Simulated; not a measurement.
A nudged elastic band was laid between two geometries of C3H6OSi (11 atoms, charge 0, multiplicity 1).

These are results of RKS PBE-D4/def2-SVP, not measurements.

```yaml
movable_images: 5
climbing_image: yes
spring: 5.0 eV/Å²
optimiser: quadratic models (default)
start_path: through a guess of the saddle point
force_threshold: 0.03 eV/Å
iteration_limit: 60
end_points: relaxed
```

First end point:

```xyz
11
Properties=species:S:1:pos:R:3
Si -1.606 -1.149 -0.258
O -0.641 -0.446 0.973
C 0.423 0.303 0.666
C 1.432 1.031 1.068
C 1.246 0.858 -0.453
H -2.227 -0.077 -1.107
H -0.775 -2.065 -1.110
H -2.651 -1.911 0.492
H 2.059 1.495 1.833
H 0.866 1.708 -1.062
H 1.939 0.198 -1.021
```

Last end point:

```xyz
11
Properties=species:S:1:pos:R:3
Si -1.606 -1.055 -0.313
O -0.514 -0.222 0.661
C 0.371 0.751 0.129
C 1.577 1.099 0.924
C 1.789 0.384 -0.162
H -2.498 -0.101 -1.072
H -0.903 -1.938 -1.316
H -2.431 -1.896 0.613
H 1.963 1.571 1.835
H -0.169 1.515 -0.472
H 2.486 -0.165 -0.807
```

Problem. Which bonds break or form, and what moves?

Solution. Bonds broken: C5–H10. Bonds formed: C3–H10.

Problem. Give the energies along the band, and the barrier.

Solution. The run converged. The highest image is number 4 of 0 to 6, 2.25 eV above the first end and 2.25 eV above the last; the last end lies 0.01 eV above the first. Neighbouring images differ by up to 2.2 eV, so the band resolves the path poorly. A vibrational analysis at the climbing image gives one clearly imaginary mode, 1327i cm⁻¹: a first-order saddle point. The orbitals stay closed-shell, which can raise the energy where a bond breaks towards radicals; this wasn't checked here.

```
image  path coordinate (Å)  energy (eV)  C5–H10 (Å)  C3–H10 (Å)
    0                 0.00         0.00        1.11        2.27
    1                 1.21         0.01        1.11        2.27
    2                 2.43         0.78        1.10        2.29
    3                 3.64         0.92        1.10        2.35
    4                 4.85         2.25        1.44        1.33
    5                 6.34         0.02        2.27        1.11
    6                 7.83         0.01        2.28        1.11
```

Problem. What is the geometry of the highest image?

Solution. 
```xyz
11
Properties=species:S:1:pos:R:3
Si -1.835 -1.016 -0.235
O -0.514 -0.390 0.684
C 0.123 0.650 0.100
C 1.341 1.106 0.773
C 2.066 0.840 -0.332
H -2.861 0.054 -0.456
H -1.320 -1.545 -1.541
H -2.385 -2.122 0.611
H 1.545 1.258 1.842
H 0.814 0.677 -1.031
H 3.093 0.431 -0.395
```

Time of the run: 6 min on 2 threads of Arm Neoverse N1, on a shared host, peak memory 0.2 GiB.
